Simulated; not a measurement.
Input file for In(Cl)2(NHMe) (CH₄Cl₂InN), SMILES [Cl][In]([Cl])[NH]C, r2SCAN-D4/def2-SVP.

Input:
```yaml
crystal:
  periodic: [false, false, false]
  atoms:
    - {symbol: In, position_ang: [-0.07017753, -0.06485568, 0.09117859]}
    - {symbol: Cl, position_ang: [-0.16206091, -1.09165039, 2.15409125]}
    - {symbol: Cl, position_ang: [1.02696889, 1.96607830, -0.04993327]}
    - {symbol: N, position_ang: [-0.60191281, -1.10410488, -1.66450924]}
    - {symbol: C, position_ang: [-0.61920167, -0.33260442, -2.89696308]}
    - {symbol: H, position_ang: [-1.51740751, -1.52323306, -1.50991374]}
    - {symbol: H, position_ang: [-1.45015530, 0.37940598, -2.97314209]}
    - {symbol: H, position_ang: [-0.69020407, -1.03249206, -3.73484863]}
    - {symbol: H, position_ang: [0.32162952, 0.21333332, -2.98718894]}
basis:
  gaussian:
    orbitals: def2-SVP
hamiltonian:
  xc: r2scan
  dispersion: d4
relax: {f_tol: 0.002, max_steps: 200}
```

Program output:

```
WARN dft: RAYON_NUM_THREADS=1 ignored (pool sized by the plan → 1); use --threads N
Functional definition: r2SCAN
integrals: 0.07 GiB planned
1268 factors; their error is unknown
mean field: 0.33 GiB planned
mean field evaluation 1: about -32793.4236 eV, gradient 6.2e1 eV
mean field evaluation 2: about -32724.5069 eV, gradient 1.4e2 eV
mean field evaluation 4: about -32802.5640 eV, gradient 1.3e1 eV
mean field evaluation 8: about -32803.0065 eV, gradient 6.3e-2 eV
mean field evaluation 16: about -32802.9513 eV, gradient 1.2e-4 eV
mean field -32802.95129793 eV, -1205.4862255599 hartree, gradient 1.6e-5 eV, S^2 0.000000; 0 other end points of the search recorded, 0 dependent functions left out
the calculation of the forces begins
reference -32802.95131241 eV, -1205.4862260922 hartree; 36, 36 occupied and 74, 74 virtual orbitals, 1268 factors
relax step   1: F+E_penalty+E_count = -32803.00555170 eV  Δ(F+E_penalty+E_count) = +0.000e0 eV  max|allowed force component| = 1.121e0 eV/Å  Δτ_max = 0.0000 Å  (30 SCF iters, accepted)
these checks for a lower state are left out or cut short: starts, cluster_reference, orbital_swaps, neighbouring_geometries, increment
integrals: 0.07 GiB planned
1268 factors; their error is unknown
mean field: 0.33 GiB planned
mean field -32803.03647443 eV, -1205.4893557385 hartree, gradient 1.1e-5 eV, S^2 0.000000; 0 other end points of the search recorded, 0 dependent functions left out
the calculation of the forces begins
reference -32803.03648885 eV, -1205.4893562685 hartree; 36, 36 occupied and 74, 74 virtual orbitals, 1268 factors
relax step   2: F+E_penalty+E_count = -32803.09047878 eV  Δ(F+E_penalty+E_count) = -8.493e-2 eV  max|allowed force component| = 4.032e-1 eV/Å  Δτ_max = 0.0819 Å  (31 SCF iters, accepted)
these checks for a lower state are left out or cut short: starts, cluster_reference, orbital_swaps, neighbouring_geometries, increment
integrals: 0.07 GiB planned
1268 factors; their error is unknown
mean field: 0.33 GiB planned
mean field evaluation 32: about -32803.0534 eV, gradient 7.6e-6 eV
mean field -32803.05337432 eV, -1205.4899767980 hartree, gradient 7.6e-6 eV, S^2 0.000000; 0 other end points of the search recorded, 0 dependent functions left out
the calculation of the forces begins
reference -32803.05338875 eV, -1205.4899773285 hartree; 36, 36 occupied and 74, 74 virtual orbitals, 1268 factors
relax step   3: F+E_penalty+E_count = -32803.10739483 eV  Δ(F+E_penalty+E_count) = -1.692e-2 eV  max|allowed force component| = 5.253e-1 eV/Å  Δτ_max = 0.1135 Å  (31 SCF iters, accepted)
these checks for a lower state are left out or cut short: starts, cluster_reference, orbital_swaps, neighbouring_geometries, increment
integrals: 0.07 GiB planned
1268 factors; their error is unknown
mean field: 0.33 GiB planned
mean field -32803.06165973 eV, -1205.4902812813 hartree, gradient 7.6e-6 eV, S^2 0.000000; 0 other end points of the search recorded, 0 dependent functions left out
the calculation of the forces begins
reference -32803.06167410 eV, -1205.4902818095 hartree; 36, 36 occupied and 74, 74 virtual orbitals, 1268 factors
relax step   4: F+E_penalty+E_count = -32803.11575728 eV  Δ(F+E_penalty+E_count) = -8.362e-3 eV  max|allowed force component| = 4.189e-1 eV/Å  Δτ_max = 0.1035 Å  (32 SCF iters, accepted)
these checks for a lower state are left out or cut short: starts, cluster_reference, orbital_swaps, neighbouring_geometries, increment
integrals: 0.07 GiB planned
1268 factors; their error is unknown
mean field: 0.33 GiB planned
mean field -32803.06600603 eV, -1205.4904410050 hartree, gradient 2.4e-5 eV, S^2 0.000000; 0 other end points of the search recorded, 0 dependent functions left out
the calculation of the forces begins
reference -32803.06602048 eV, -1205.4904415360 hartree; 36, 36 occupied and 74, 74 virtual orbitals, 1268 factors
relax step   5: F+E_penalty+E_count = -32803.12000063 eV  Δ(F+E_penalty+E_count) = -4.243e-3 eV  max|allowed force component| = 2.099e-1 eV/Å  Δτ_max = 0.0879 Å  (31 SCF iters, accepted)
these checks for a lower state are left out or cut short: starts, cluster_reference, orbital_swaps, neighbouring_geometries, increment
integrals: 0.07 GiB planned
1268 factors; their error is unknown
mean field: 0.33 GiB planned
mean field -32803.06869289 eV, -1205.4905397451 hartree, gradient 2.2e-5 eV, S^2 0.000000; 0 other end points of the search recorded, 0 dependent functions left out
the calculation of the forces begins
reference -32803.06870729 eV, -1205.4905402742 hartree; 36, 36 occupied and 74, 74 virtual orbitals, 1268 factors
relax step   6: F+E_penalty+E_count = -32803.12275664 eV  Δ(F+E_penalty+E_count) = -2.756e-3 eV  max|allowed force component| = 5.865e-2 eV/Å  Δτ_max = 0.0268 Å  (32 SCF iters, accepted)
these checks for a lower state are left out or cut short: starts, cluster_reference, orbital_swaps, neighbouring_geometries, increment
integrals: 0.07 GiB planned
1268 factors; their error is unknown
mean field: 0.33 GiB planned
mean field -32803.06957815 eV, -1205.4905722777 hartree, gradient 2.2e-5 eV, S^2 0.000000; 0 other end points of the search recorded, 0 dependent functions left out
the calculation of the forces begins
reference -32803.06959252 eV, -1205.4905728061 hartree; 36, 36 occupied and 74, 74 virtual orbitals, 1268 factors
relax step   7: F+E_penalty+E_count = -32803.12365235 eV  Δ(F+E_penalty+E_count) = -8.957e-4 eV  max|allowed force component| = 4.159e-2 eV/Å  Δτ_max = 0.0232 Å  (32 SCF iters, accepted)
these checks for a lower state are left out or cut short: starts, cluster_reference, orbital_swaps, neighbouring_geometries, increment
integrals: 0.07 GiB planned
1268 factors; their error is unknown
mean field: 0.33 GiB planned
mean field evaluation 64: about -32803.0699 eV, gradient 8.6e-5 eV
mean field -32803.06988790 eV, -1205.4905836611 hartree, gradient 2.1e-5 eV, S^2 0.000000; 0 other end points of the search recorded, 0 dependent functions left out
the calculation of the forces begins
reference -32803.06990227 eV, -1205.4905841890 hartree; 36, 36 occupied and 74, 74 virtual orbitals, 1268 factors
relax step   8: F+E_penalty+E_count = -32803.12399089 eV  Δ(F+E_penalty+E_count) = -3.385e-4 eV  max|allowed force component| = 3.161e-2 eV/Å  Δτ_max = 0.0217 Å  (32 SCF iters, accepted)
these checks for a lower state are left out or cut short: starts, cluster_reference, orbital_swaps, neighbouring_geometries, increment
integrals: 0.07 GiB planned
1268 factors; their error is unknown
mean field: 0.33 GiB planned
mean field -32803.07001053 eV, -1205.4905881674 hartree, gradient 2.1e-5 eV, S^2 0.000000; 0 other end points of the search recorded, 0 dependent functions left out
the calculation of the forces begins
reference -32803.07002488 eV, -1205.4905886950 hartree; 36, 36 occupied and 74, 74 virtual orbitals, 1268 factors
relax step   9: F+E_penalty+E_count = -32803.12412069 eV  Δ(F+E_penalty+E_count) = -1.298e-4 eV  max|allowed force component| = 6.298e-3 eV/Å  Δτ_max = 0.0190 Å  (32 SCF iters, accepted)
these checks for a lower state are left out or cut short: starts, cluster_reference, orbital_swaps, neighbouring_geometries, increment
integrals: 0.07 GiB planned
1268 factors; their error is unknown
mean field: 0.33 GiB planned
mean field -32803.07001058 eV, -1205.4905881693 hartree, gradient 2.1e-5 eV, S^2 0.000000; 0 other end points of the search recorded, 0 dependent functions left out
the calculation of the forces begins
reference -32803.07002493 eV, -1205.4905886968 hartree; 36, 36 occupied and 74, 74 virtual orbitals, 1268 factors
relax step  10: F+E_penalty+E_count = -32803.12413126 eV  Δ(F+E_penalty+E_count) = -1.057e-5 eV  max|allowed force component| = 4.243e-3 eV/Å  Δτ_max = 0.0048 Å  (33 SCF iters, accepted)
these checks for a lower state are left out or cut short: starts, cluster_reference, orbital_swaps, neighbouring_geometries, increment
integrals: 0.07 GiB planned
1268 factors; their error is unknown
mean field: 0.33 GiB planned
mean field -32803.07001091 eV, -1205.4905881816 hartree, gradient 2.3e-5 eV, S^2 0.000000; 0 other end points of the search recorded, 0 dependent functions left out
the calculation of the forces begins
reference -32803.07002527 eV, -1205.4905887090 hartree; 36, 36 occupied and 74, 74 virtual orbitals, 1268 factors
relax step  11: F+E_penalty+E_count = -32803.12413451 eV  Δ(F+E_penalty+E_count) = -3.251e-6 eV  max|allowed force component| = 2.385e-3 eV/Å  Δτ_max = 0.0017 Å  (23 SCF iters, accepted)
these checks for a lower state are left out or cut short: starts, cluster_reference, orbital_swaps, neighbouring_geometries, increment
integrals: 0.07 GiB planned
1268 factors; their error is unknown
mean field: 0.33 GiB planned
mean field -32803.07000969 eV, -1205.4905881368 hartree, gradient 9.0e-5 eV, S^2 0.000000; 0 other end points of the search recorded, 0 dependent functions left out
the calculation of the forces begins
reference -32803.07002405 eV, -1205.4905886643 hartree; 36, 36 occupied and 74, 74 virtual orbitals, 1268 factors
relax step  12: F+E_penalty+E_count = -32803.12413487 eV  Δ(F+E_penalty+E_count) = -3.626e-7 eV  max|allowed force component| = 4.319e-3 eV/Å  Δτ_max = 0.0010 Å  (21 SCF iters, accepted)
these checks for a lower state are left out or cut short: starts, cluster_reference, orbital_swaps, neighbouring_geometries, increment
integrals: 0.07 GiB planned
1268 factors; their error is unknown
mean field: 0.33 GiB planned
mean field -32803.07000930 eV, -1205.4905881223 hartree, gradient 3.6e-5 eV, S^2 0.000000; 0 other end points of the search recorded, 0 dependent functions left out
the calculation of the forces begins
reference -32803.07002365 eV, -1205.4905886497 hartree; 36, 36 occupied and 74, 74 virtual orbitals, 1268 factors
relax step  13: F+E_penalty+E_count = -32803.12413516 eV  Δ(F+E_penalty+E_count) = -2.854e-7 eV  max|allowed force component| = 4.751e-4 eV/Å  Δτ_max = 0.0003 Å  (20 SCF iters, accepted)
integrals: 0.07 GiB planned
1268 factors; their error is unknown
mean field: 0.33 GiB planned
mean field evaluation 96: about -32803.1241 eV, gradient 2.5e-1 eV
mean field -32803.07000930 eV, -1205.4905881223 hartree, gradient 3.6e-5 eV, S^2 0.000000; 1 other end points of the search recorded, 0 dependent functions left out
the calculation of the forces begins
reference -32803.07002365 eV, -1205.4905886497 hartree; 36, 36 occupied and 74, 74 virtual orbitals, 1268 factors
Total energy: -32803.12414951 eV, -1205.4925777384 hartree
Atom 0 at    -0.024846    -0.084801     0.088206 Å, force    -0.000210     0.000107    -0.000024 eV/Å
Atom 1 at    -0.331646    -1.033184     2.203652 Å, force     0.000114     0.000042    -0.000032 eV/Å
Atom 2 at     1.342790     1.809542    -0.083501 Å, force     0.000102     0.000019     0.000098 eV/Å
Atom 3 at    -0.660630    -0.964426    -1.606353 Å, force    -0.000085    -0.000215    -0.000269 eV/Å
Atom 4 at    -0.685061    -0.298491    -2.896300 Å, force     0.000110     0.000115     0.000475 eV/Å
Atom 5 at    -1.383402    -1.672744    -1.497893 Å, force     0.000027     0.000018     0.000079 eV/Å
Atom 6 at    -1.651753     0.184220    -3.138057 Å, force    -0.000038     0.000034    -0.000102 eV/Å
Atom 7 at    -0.457109    -1.014056    -3.707819 Å, force     0.000034    -0.000075    -0.000213 eV/Å
Atom 8 at     0.089136     0.483817    -2.933164 Å, force    -0.000054    -0.000046    -0.000012 eV/Å
Dipole moment:    -0.391957    -0.215804    -0.528288 e Å
```

The run converged.
